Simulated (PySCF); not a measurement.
**Ionisation energy of Bk⁶¹⁺ by level of theory**

Bk⁶¹⁺ [Kr] (1S) → Bk⁶²⁺ [Ar] 3d10 4s2 4p5 (2P), as a difference of total energies. All numbers are calculated (PySCF 2.14, the spin-free X2C one-electron Hamiltonian (Gaussian nucleus), in an even-tempered Gaussian basis (18 s from 9.8 bohr⁻², ratio 2.5; 14 p from 13 bohr⁻², ratio 2.5; 8 d from 23 bohr⁻², ratio 2.5; 4 f from 63 bohr⁻², ratio 2.7; 4 g from 95 bohr⁻², ratio 2.7)). Correlated levels: outer shells: [Ne] frozen; virtual orbitals above 40 to 60 times the deepest correlated orbital energy dropped. The calculations carry no spin-orbit coupling.

```tsv
method	ionisation energy (eV)
UHF	4319.5
MP2 (outer shells)	4321.3
SCS-MP2 (outer shells)	4321.0
CCSD (outer shells)	4321.2
CCSD(T) (outer shells)	4321.2
```

Breit and QED terms and the two-electron picture change are absent.

The reference lies between the lowest fine-structure levels, while these numbers refer to the centres of the terms.

For comparison: 4202 ± 12 eV (theoretical estimate listed by NIST; NIST Atomic Spectra Database, ionization energies).
